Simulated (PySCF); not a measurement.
Here is a job for PySCF on the CH2OH radical, with one C–H bond stretched to 2.2 times its length.
```python
from pyscf import gto, scf, dft

mol = gto.Mole()
mol.atom = '''
    C     0.68555475    0.02506030   -0.03326015
    O    -0.67125356   -0.12186477   -0.00544343
    H    -1.09819889    0.73923507   -0.05875489
    H     1.12820553    0.97457786    0.20251259
    H     1.87605982   -1.98643690    0.25848370
'''
mol.basis = 'cc-pvdz'
mol.spin = 1
mol.verbose = 4
mol.build()

mf = dft.UKS(mol)
mf.xc = 'pbe'
mf.kernel()
mo_i, mo_e, stable_i, stable_e = mf.stability(internal=True, external=False, return_status=True, nroots=6, tol=1e-6)
print('internally stable:', stable_i, ' externally stable:', stable_e)
if not stable_i:
    umf = mf.copy()
    umf.scf_summary = {}
    umf.kernel(umf.make_rdm1(mo_i, mf.mo_occ))
```

Estimate the HOMO energy that PySCF with PBE/cc-pVDZ returns for this input.

-4.29 eV

Predict the Mulliken (on the basis functions themselves) charges in atom order from PBE/cc-pVDZ.

C1 -0.06, O2 -0.07, H3 0.15, H4 0.05, H5 -0.07

What dipole moment does PBE/cc-pVDZ give?

3.77 D

Give the nuclear repulsion energy, which depends on the geometry alone.

32.8374 Eh

The HOMO energy, charges and dipole moment belong to a broken-symmetry state: its ⟨S²⟩ of 0.96 is well above that of a pure doublet. The state passed the internal stability analysis, which doesn't prove that it is the lowest.

Roughly what does it cost on one core?

about 12 core-seconds (a rough figure).
